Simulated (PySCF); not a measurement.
The vertical singlet excitations below were computed for one of the candidates. The calculation used PySCF 2.14.0, density-fitted response routines, TDDFT B3LYP/def2-SVPD, vertical, gas phase, core orbitals frozen in the response. Geometries: PBE0-D3(BJ)/def2-SVP, one conformer each. Relativistic effects are left out although some hold elements past zinc.

```
state  ν̃ (cm⁻¹)       f  main configurations (H = HOMO, L = LUMO)
   S1      34790  0.0001                                 H→L (96%)
   S2      41710  0.0059                               H→L+1 (97%)
   S3      43200   0.039                               H→L+2 (99%)
   S4      45530   0.020                               H→L+3 (99%)
   S5      48540  0.0004                  H→L+4 (53%), H→L+5 (40%)
   S6      50270   0.010                  H→L+5 (56%), H→L+4 (42%)
   S7      54030  0.0012                               H→L+6 (88%)
   S8      54480   0.026                               H→L+7 (91%)
   S9      56870   0.026                  H→L+8 (75%), H-1→L (10%)
  S10      57350   0.078                  H-1→L (78%), H→L+8 (15%)
```

Question: Which candidate is it? All have the formula C5H10Se.
A. `C[C@@H]1CC[Se]C1`
B. `C=C[C@H]([SeH])CC`
C. `CCC1C[Se]C1`

Answer: A. Its S1 lies at 4.31 eV; the nearest of the others has S1 at 4.64 eV. S1 is HOMO→LUMO (96%). Löwdin shares by element: HOMO selenium 73%, carbon 19% or more; LUMO selenium 60%, carbon 17% or more (atoms not listed hold the other 23%). At the same level the other candidates give, for their lowest levels:
- `CCC1C[Se]C1`: 3.84 eV (f 0.000); 5.11 eV (f 0.017); 5.41 eV (f 0.028); 5.73 eV (f 0.033); 6.16 eV (f 0.030); T1 3.40 eV; HOMO -5.80, LUMO -0.71 eV
- `C=C[C@H]([SeH])CC`: 4.64 eV (f 0.002); 4.86 eV (f 0.010); 5.79 eV (f 0.040); 6.21 eV (f 0.075); 6.26 eV (f 0.003); T1 4.19 eV; HOMO -6.28, LUMO -0.67 eV
Triplets come from the Tamm–Dancoff approximation.

Time and hardware: 3 timed runs behind this (TDDFT B3LYP/def2-SVPD; inputs of 16 atoms) took 71 s to 2 min of wall time each, on one thread (processor not recorded).
